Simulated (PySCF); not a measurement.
B3LYP has the VWN-RPA correlation part, as in Gaussian. 

These are B3LYP-D3(BJ)/def2-TZVP in PySCF values and carry that method's errors.

```python
import json, numpy as np
from pyscf import gto, dft
from fastk import lowrank_exchange
atoms = """
B      1.506302    -0.269736     0.376608
C      0.736617     0.576927    -0.417667
O     -0.636758     0.633655    -0.602312
B     -1.469939    -0.212232     0.035970
H      2.249185    -0.920095     1.001357
H      1.263181     1.328370    -1.002686
H     -2.634893    -0.100439    -0.175749
H     -1.013698    -1.036447     0.784480
"""
def scf(charge, spin, dm0=None):
    mol = gto.M(atom=atoms, basis='def2-tzvp', ecp={}, charge=charge, spin=spin, verbose=4, max_memory=3780)
    mf = dft.KS(mol, xc='b3lyp').density_fit(auxbasis="def2-universal-jkfit")
    mf.disp = 'd3bj'
    mf.grids.level = 3
    mf.conv_tol = 1e-8
    mf.max_cycle = 60
    mf.kernel(dm0)
    if not mf.converged:
        mf = mf.newton().run(mf.mo_coeff, mf.mo_occ).undo_soscf()
    return mf
mf = scf(0, 0)
lowrank_exchange(mf)  # same exchange matrices as the stock routine, built faster for response steps
e, occ = np.ravel(mf.mo_energy), np.ravel(mf.mo_occ)
ev = 27.211386245988
occupied, empty = np.sort(e[occ > 0]) * ev, np.sort(e[occ == 0]) * ev
print("highest occupied levels (eV):", np.round(occupied[-6:], 3))
print("lowest empty levels (eV):", np.round(empty[:6], 3))
res = dict(converged=bool(mf.converged), energy=mf.e_tot, dispersion=float(mf.get_dispersion()) if mf.do_disp() else 0.0, nlc=bool(mf.do_nlc()), nao=mf.mol.nao, cycles=mf.cycles,
           occupied=occupied[-8:].tolist(), empty=empty[:8].tolist(), dipole=mf.dip_moment().tolist(), s2=float(mf.spin_square()[0]),
           mulliken=mf.mulliken_pop(verbose=3)[1].tolist(), meta_lowdin=mf.mulliken_meta(verbose=3)[1].tolist())
mf.grids = dft.gen_grid.Grids(mf.mol).set(level=1).build()  # coarser grid for the response steps
for singlet, n in ((True, 6), (False, 3)):
    td = mf.TDA(); td.singlet = singlet; td.nstates = n; td.conv_tol = 1e-4; td.kernel(); td.analyze(verbose=3)
    res["singlets" if singlet else "triplets"] = dict(e=(td.e * ev).tolist(), converged=np.ravel(td.converged).tolist(), f=td.oscillator_strength().tolist() if singlet else None)
dm = mf.make_rdm1()
res["vertical"] = []
for charge, spin in [(1, 1)]:
    ion = scf(charge, spin, np.array([dm / 2, dm / 2]) if dm.ndim == 2 else dm.sum(0))
    res["vertical"].append(dict(charge=charge, spin=spin, energy=ion.e_tot, converged=bool(ion.converged), s2=float(ion.spin_square()[0]), homo=float(np.ravel(ion.mo_energy)[np.ravel(ion.mo_occ) > 0].max() * ev)))
json.dump(res, open("result.json", "w"))
```

Output (fastk is a local helper that only speeds up exchange builds; the second block of atomic charges is the meta-Löwdin one):

```
nuclear repulsion = 90.2120186258243
number of shells = 60
number of NR pGTOs = 216
number of NR cGTOs = 148
basis = def2-tzvp
ecp = {}

******** <class 'pyscf.df.df_jk.DFRKS'> ********
method = DFRKS
initial guess = minao
damping factor = 0
level_shift factor = 0
DIIS = <class 'pyscf.scf.diis.CDIIS'>
diis_start_cycle = 1
diis_space = 8
diis_damp = 0
SCF conv_tol = 1e-08
SCF conv_tol_grad = None
SCF max_cycles = 60
direct_scf = False
XC library pyscf.dft.libxc version 7.1.2
    S. Lehtola, C. Steigemann, M. J. T. Oliveira, and M. A. L. Marques,  SoftwareX 7, 1–5 (2018)
XC functionals = b3lyp
    P. J. Stephens, F. J. Devlin, C. F. Chabalowski, and M. J. Frisch,  J. Phys. Chem. 98, 11623 (1994)
radial grids:
    Treutler-Ahlrichs [JCP 102, 346 (1995); DOI:10.1063/1.469408] (M4) radial grids

becke partition: Becke, JCP 88, 2547 (1988); DOI:10.1063/1.454033
grids dens level: 3
symmetrized grids: False
small_rho_cutoff = 0
Initial guess from minao.
tot grids = 95528
******** <class 'pyscf.df.df.DF'> ********
auxbasis = def2-universal-jkfit
Calc dispersion correction with DFTD3.
Parameters: xc=b3lyp, version=d3bj, atm=False
init E= -165.723509738734
  HOMO = -0.253221792024991  LUMO = -0.136636132850644  gap/eV = 3.17246
cycle= 1 E= -165.37855862878  delta_E= 0.345  |g|= 0.596  |ddm|= 2.14
  HOMO = -0.174891924525362  LUMO = -0.0841105385407985  gap/eV = 2.47029
cycle= 2 E= -165.166843160278  delta_E= 0.212  |g|= 1.17  |ddm|= 1.29
  HOMO = -0.224329699351316  LUMO = -0.0808186632364603  gap/eV = 3.90513
cycle= 3 E= -165.44830564567  delta_E= -0.281  |g|= 0.0934  |ddm|= 0.92
  HOMO = -0.233340936704757  LUMO = -0.0906549940927874  gap/eV = 3.88268
cycle= 4 E= -165.450308727233  delta_E= -0.002  |g|= 0.0227  |ddm|= 0.0833
  HOMO = -0.230036424743147  LUMO = -0.086532863482585  gap/eV = 3.90493
cycle= 5 E= -165.45044523881  delta_E= -0.000137  |g|= 0.00581  |ddm|= 0.0235
  HOMO = -0.230461086154193  LUMO = -0.0871573829739845  gap/eV = 3.89949
cycle= 6 E= -165.450452295717  delta_E= -7.06e-06  |g|= 0.00241  |ddm|= 0.00554
  HOMO = -0.230657571790491  LUMO = -0.0871417764606264  gap/eV = 3.90526
cycle= 7 E= -165.450453841256  delta_E= -1.55e-06  |g|= 0.00052  |ddm|= 0.00175
  HOMO = -0.230622867078591  LUMO = -0.0871209956614436  gap/eV = 3.90488
cycle= 8 E= -165.450453904999  delta_E= -6.37e-08  |g|= 9.28e-05  |ddm|= 0.000399
  HOMO = -0.230623945337364  LUMO = -0.0871231545482232  gap/eV = 3.90486
cycle= 9 E= -165.450453907208  delta_E= -2.21e-09  |g|= 2.11e-05  |ddm|= 8.28e-05
  HOMO = -0.230622590864396  LUMO = -0.0871188586635121  gap/eV = 3.90494
Extra cycle  E= -165.450453907127  delta_E= 8.06e-11  |g|= 2.72e-05  |ddm|= 3.66e-05
converged SCF energy = -165.450453907127
highest occupied levels (eV): [-12.701 -11.975 -11.449 -10.157  -8.702  -6.276]
lowest empty levels (eV): [-2.371 -1.19   0.734  1.034  1.649  2.051]
Calc dispersion correction with DFTD3.
Parameters: xc=b3lyp, version=d3bj, atm=False
Dipole moment(X, Y, Z, Debye):  1.38369, -0.44899,  0.51853
 ** Mulliken atomic charges  **
charge of    0B =     -0.12736
charge of    1C =      0.09315
charge of    2O =     -0.22786
charge of    3B =      0.13818
charge of    4H =      0.06565
charge of    5H =      0.12056
charge of    6H =     -0.00981
charge of    7H =     -0.05251
 ** Mulliken atomic charges  **
charge of    0B =      0.05203
charge of    1C =     -0.09981
charge of    2O =     -0.29460
charge of    3B =      0.14395
charge of    4H =      0.06119
charge of    5H =      0.15667
charge of    6H =      0.00554
charge of    7H =     -0.02498
tot grids = 30608

******** <class 'pyscf.tdscf.rks.TDA'> for <class 'pyscf.df.df_jk.DFRKS'> ********
nstates = 6 singlet
deg_eia_thresh = 1.000e-03
wfnsym = None
conv_tol = 0.0001
eigh lindep = 1e-12
eigh level_shift = 0
eigh max_cycle = 100

Excitation energies (eV)
[2.3185394  4.42259454 5.34327955 6.09339588 6.26251604 6.60901011]

** Singlet excitation energies and oscillator strengths **
Excited State   1:      2.31854 eV    534.75 nm  f=0.0001
Excited State   2:      4.42259 eV    280.34 nm  f=0.0992
Excited State   3:      5.34328 eV    232.04 nm  f=0.0097
Excited State   4:      6.09340 eV    203.47 nm  f=0.0004
Excited State   5:      6.26252 eV    197.98 nm  f=0.0779
Excited State   6:      6.60901 eV    187.60 nm  f=0.0389

******** <class 'pyscf.tdscf.rks.TDA'> for <class 'pyscf.df.df_jk.DFRKS'> ********
nstates = 3 triplet
deg_eia_thresh = 1.000e-03
wfnsym = None
conv_tol = 0.0001
eigh lindep = 1e-12
eigh level_shift = 0
eigh max_cycle = 100

Excitation energies (eV)
[1.83685422 3.38339873 4.87266218]

** Triplet excitation energies and oscillator strengths **
Excited State   1:      1.83685 eV    674.98 nm  f=0.0000
Excited State   2:      3.38340 eV    366.45 nm  f=0.0000
Excited State   3:      4.87266 eV    254.45 nm  f=0.0000

nuclear repulsion = 90.2120186258243
number of shells = 60
number of NR pGTOs = 216
number of NR cGTOs = 148
basis = def2-tzvp
ecp = {}

******** <class 'pyscf.df.df_jk.DFUKS'> ********
method = DFUKS
initial guess = minao
damping factor = 0
level_shift factor = 0
DIIS = <class 'pyscf.scf.diis.CDIIS'>
diis_start_cycle = 1
diis_space = 8
diis_damp = 0
SCF conv_tol = 1e-08
SCF conv_tol_grad = None
SCF max_cycles = 60
direct_scf = False
number electrons alpha = 14  beta = 13
XC library pyscf.dft.libxc version 7.1.2
    S. Lehtola, C. Steigemann, M. J. T. Oliveira, and M. A. L. Marques,  SoftwareX 7, 1–5 (2018)
XC functionals = b3lyp
    P. J. Stephens, F. J. Devlin, C. F. Chabalowski, and M. J. Frisch,  J. Phys. Chem. 98, 11623 (1994)
radial grids:
    Treutler-Ahlrichs [JCP 102, 346 (1995); DOI:10.1063/1.469408] (M4) radial grids

becke partition: Becke, JCP 88, 2547 (1988); DOI:10.1063/1.454033
grids dens level: 3
symmetrized grids: False
small_rho_cutoff = 0
tot grids = 95528
******** <class 'pyscf.df.df.DF'> ********
auxbasis = def2-universal-jkfit
Calc dispersion correction with DFTD3.
Parameters: xc=b3lyp, version=d3bj, atm=False
init E= -165.450453907127
  alpha nocc = 14  HOMO = -0.230622856168409  LUMO = -0.0871237171091614
  beta  nocc = 13  HOMO = -0.319792166583561  LUMO = -0.230622856168413

WARN: HOMO -0.230622856168409 >= LUMO -0.230622856168413

cycle= 1 E= -165.084395797429  delta_E= 0.366  |g|= 0.236  |ddm|= 0.428
  alpha nocc = 14  HOMO = -0.536721785240349  LUMO = -0.408509386463052
  beta  nocc = 13  HOMO = -0.535707293609523  LUMO = -0.505095852295206
  HOMO = -0.53570729361  LUMO = -0.505095852295  gap/eV = 0.83298
cycle= 2 E= -165.092989633811  delta_E= -0.00859  |g|= 0.255  |ddm|= 0.422
  alpha nocc = 14  HOMO = -0.53642904404292  LUMO = -0.357552175682503
  beta  nocc = 13  HOMO = -0.535250010849623  LUMO = -0.431895467373501
  HOMO = -0.53525001085  LUMO = -0.431895467374  gap/eV = 2.81242
cycle= 3 E= -165.125745235088  delta_E= -0.0328  |g|= 0.0489  |ddm|= 0.17
  alpha nocc = 14  HOMO = -0.528910825102249  LUMO = -0.344818702839216
  beta  nocc = 13  HOMO = -0.527726413293685  LUMO = -0.421003069392953
  HOMO = -0.527726413294  LUMO = -0.421003069393  gap/eV = 2.90409
cycle= 4 E= -165.126541921549  delta_E= -0.000797  |g|= 0.0274  |ddm|= 0.0419
  alpha nocc = 14  HOMO = -0.529190685606304  LUMO = -0.342045237110817
  beta  nocc = 13  HOMO = -0.528081112764465  LUMO = -0.417923976109702
  HOMO = -0.528081112764  LUMO = -0.41792397611  gap/eV = 2.99753
cycle= 5 E= -165.126772476082  delta_E= -0.000231  |g|= 0.0118  |ddm|= 0.0167
  alpha nocc = 14  HOMO = -0.528618206553585  LUMO = -0.343050967747978
  beta  nocc = 13  HOMO = -0.527471461613292  LUMO = -0.417455598820315
  HOMO = -0.527471461613  LUMO = -0.41745559882  gap/eV = 2.99368
cycle= 6 E= -165.12682856785  delta_E= -5.61e-05  |g|= 0.00158  |ddm|= 0.00801
  alpha nocc = 14  HOMO = -0.528719427244992  LUMO = -0.343009819965925
  beta  nocc = 13  HOMO = -0.527568097471121  LUMO = -0.417478037983599
  HOMO = -0.527568097471  LUMO = -0.417478037984  gap/eV = 2.99570
cycle= 7 E= -165.126830284075  delta_E= -1.72e-06  |g|= 0.000461  |ddm|= 0.00181
  alpha nocc = 14  HOMO = -0.528673324868315  LUMO = -0.343089856005907
  beta  nocc = 13  HOMO = -0.527515016896547  LUMO = -0.417481601989344
  HOMO = -0.527515016897  LUMO = -0.417481601989  gap/eV = 2.99416
cycle= 8 E= -165.126830444772  delta_E= -1.61e-07  |g|= 0.000117  |ddm|= 0.000539
  alpha nocc = 14  HOMO = -0.528703471359805  LUMO = -0.343075312486754
  beta  nocc = 13  HOMO = -0.527540686032808  LUMO = -0.41747882699768
  HOMO = -0.527540686033  LUMO = -0.417478826998  gap/eV = 2.99494
cycle= 9 E= -165.126830456834  delta_E= -1.21e-08  |g|= 4.91e-05  |ddm|= 0.000166
  alpha nocc = 14  HOMO = -0.528688705874469  LUMO = -0.34307932638005
  beta  nocc = 13  HOMO = -0.527524689260133  LUMO = -0.417475860317737
  HOMO = -0.52752468926  LUMO = -0.417475860318  gap/eV = 2.99458
cycle= 10 E= -165.126830458562  delta_E= -1.73e-09  |g|= 1.38e-05  |ddm|= 6.17e-05
  alpha nocc = 14  HOMO = -0.528694147399412  LUMO = -0.343079988473733
  beta  nocc = 13  HOMO = -0.527529811799432  LUMO = -0.417478992364622
  HOMO = -0.527529811799  LUMO = -0.417478992365  gap/eV = 2.99464
Extra cycle  E= -165.126830458585  delta_E= -2.29e-11  |g|= 1.73e-05  |ddm|= 2.21e-05
converged SCF energy = -165.126830458585  <S^2> = 0.75236961  2S+1 = 2.0023682
```

Cost: about 90 core-seconds (a rough figure).
